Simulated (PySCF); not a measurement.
**The 25-electron isoelectronic series, spin-free X2C**

Calculated with PySCF 2.14 from differences of total energies of unrestricted determinants, without spin-orbit coupling. Each ion has its own even-tempered basis scaled to its charge (17s13p7d4f3g for the first); frozen: [Ne]. Ionisation energies in eV.

| ion | configuration | UHF | LDA | PBE | PBE0 | r2SCAN | MP2 (outer shells) | NIST (with spin-orbit, Breit and QED) |
| --- | --- | --- | --- | --- | --- | --- | --- | --- |
| Th⁶⁵⁺ | [Ar] 3d7 (4F) | 7540.8 | 7538.6 | 7540.5 | 7541.2 | 7543.3 | 7541.9 | 7480 ± 30 (t) |
| Pa⁶⁶⁺ | [Ar] 3d7 (4F) | 7760.3 | 7758.1 | 7760.0 | 7760.7 | 7762.8 | 7761.5 | 7690 ± 40 (t) |
| U⁶⁷⁺ | [Ar] 3d7 (4F) | 7983.1 | 7980.8 | 7982.8 | 7983.5 | 7985.7 | 7984.3 | 7910 ± 40 (t) |
| Np⁶⁸⁺ | [Ar] 3d7 (4F) | 8209.1 | 8206.8 | 8208.8 | 8209.4 | 8211.7 | 8210.3 | 8130 ± 50 (t) |
| Pu⁶⁹⁺ | [Ar] 3d7 (4F) | 8438.5 | 8436.0 | 8438.1 | 8438.7 | 8441.0 | 8439.6 | 8360 ± 50 (t) |
| Am⁷⁰⁺ | [Ar] 3d7 (4F) | 8671.0 | 8668.4 | 8670.5 | 8671.2 | 8673.5 | 8672.1 | 8590 ± 60 (t) |
| Cm⁷¹⁺ | [Ar] 3d7 (4F) | 8906.7 | 8904.1 | 8906.2 | 8906.9 | 8909.3 | 8907.9 | 8820 ± 60 (t) |
| Bk⁷²⁺ | [Ar] 3d7 (4F) | 9145.8 | 9143.0 | 9145.3 | 9145.9 | 9148.3 | 9147.0 | 9050 ± 70 (t) |
| Cf⁷³⁺ | [Ar] 3d7 (4F) | 9388.0 | 9385.2 | 9387.5 | 9388.2 | 9390.6 | 9389.3 | 9290 ± 90 (t) |
| Es⁷⁴⁺ | [Ar] 3d7 (4F) | 9633.6 | 9630.7 | 9633.0 | 9633.7 | 9636.2 | 9634.8 | 9530 ± 90 (t) |

Each ion has its own basis, so a series isn't perfectly smooth.

NIST values marked (s) are semi-empirical, (t) theoretical. Open shells are high-spin determinants of the terms that Hund's rules give; for the heavier ions, far from LS coupling, these are not the ground levels.

Spin-orbit coupling of the open shells is absent from the calculated values and included in NIST's; it grows fast with Z.
